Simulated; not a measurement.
Reactions of CH5BO2 (`CB(O)O`).

Gas-phase electronic energies from the program, PBE0-D4/def2-TZVP geometries. CCSD(T)/CBS adds triple-zeta CCSD(T) − MP2 to the extrapolated MP2 energy (def2 sets, frozen cores). Small cases extrapolate CCSD(T) itself. DFT in def2-TZVPP. Each species was taken in one conformer, which may not be the lowest.

| reaction | CCSD(T)/CBS(def2) (kJ/mol) |
| --- | --- |
| `CB(O)O` + CH₃NH₂ → `CNB(C)O` + H₂O | ? |
| `CB(O)O` + NH₃ → `CB(N)O` + H₂O | ? |
| `CB(O)O` + `CCS` → `CCSB(O)O` + CH₄ | -73 |
| `CB(O)O` + CH₃SH → `CSB(C)O` + H₂O | 45 |
| `CB(O)O` + `OB(O)O` → `COB(O)O` + `OBO` | 90 |
| `CB(O)O` + CH₃OH → `COB(O)O` + CH₄ | -137 |
| `CB(O)O` + H₂ → `OBO` + CH₄ | -32 |
| `CB(O)O` + `CSS` → `CSSB(O)O` + CH₄ | ? |
| `CB(O)O` + `O[SiH](F)S` → `CO[SiH](F)S` + `OBO` | 95 |

(1) Fill in the missing values. (Best estimate.)

Largest T1 diagnostic: 0.013, for `OBO`.

Extrapolated directly: `CB(O)O` + NH₃ → `CB(N)O` + H₂O; `CB(O)O` + H₂ → `OBO` + CH₄.

## Answers

(1) The calculation gave: `CB(O)O` + CH₃NH₂ → `CNB(C)O` + H₂O: +9.6 kJ/mol; `CB(O)O` + NH₃ → `CB(N)O` + H₂O: +13.4 kJ/mol; `CB(O)O` + `CSS` → `CSSB(O)O` + CH₄: -78.8 kJ/mol.

Wall times of runs on species here: PBE0-D4/def2-TZVP vibrational analysis (16 runs), 0.15 s to 4 min each. They ran on 2 to 4 threads of various AMD EPYC, Arm Neoverse and Intel Xeon processors (where recorded). Some shared hosts; development build.
